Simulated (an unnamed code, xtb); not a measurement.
One start relaxed at several levels (xtb for GFN2-xTB, else the unnamed code in def2-TZVPD; the unnamed code runs restricted): [B5]−, start arrangement: square pyramid.

```xyz
5

B     -0.1380     0.7263    -0.9783
B     -1.2162     0.0490     0.1484
B     -0.0112    -1.0426     0.6454
B      1.0670    -0.3653    -0.4813
B      0.2984     0.6326     0.6658
```
Charge -1, spin multiplicity 1.

The start has about C4v symmetry, which a relaxation tends to keep; saddle points are then followed down their imaginary modes, and whether a run stops on one can hang on numerical noise. Bonds are judged by distance (1.2 times the sum of covalent radii, 1.32 for bridging hydrogen, 1.5 where pieces are held stiffly; atoms across a flat four-ring of two O, N, S or halogen bridges, and doubly bridged s-block atoms, are not joined).

| level | first stationary point | lowering from it (kcal/mol) | final structure | point group | B–B bonds (Å) | lowest mode (cm⁻¹) | rough cost (core-s, shared machine) |
|---|---|---|---|---|---|---|---|
| GFN2-xTB | first-order saddle, 172i cm⁻¹ | 0.7 | network as at the start; three-dimensional, 8 bonds (4 B with 3 neighbours, 1 B with 4 neighbours) B12B3B4B1[B-]234 | C2v | 1.595 to 1.827 | 13 | - |
| B3LYP (VWN5)-D3(BJ) | first-order saddle, 294i cm⁻¹ | 10.3 | three-dimensional, 7 bonds (1 B with 2 neighbours, 4 B with 3 neighbours) B1=[B-]2B3B1B32 | C2v | 1.574 to 1.813 | 100 | 700 |

The multiplicity was held at 1; other spin states were not compared, and one may lie lower.
GFN2-xTB: Another start of this set ends 60.1 kcal/mol lower at this level (planar, 6 bonds (3 B with 2 neighbours, 2 B with 3 neighbours); C2v).
B3LYP (VWN5)-D3(BJ): Another start of this set ends 71.2 kcal/mol lower at this level (planar, 7 bonds (2 B with 2 neighbours, 2 B with 3 neighbours, 1 B with 4 neighbours); C2v).
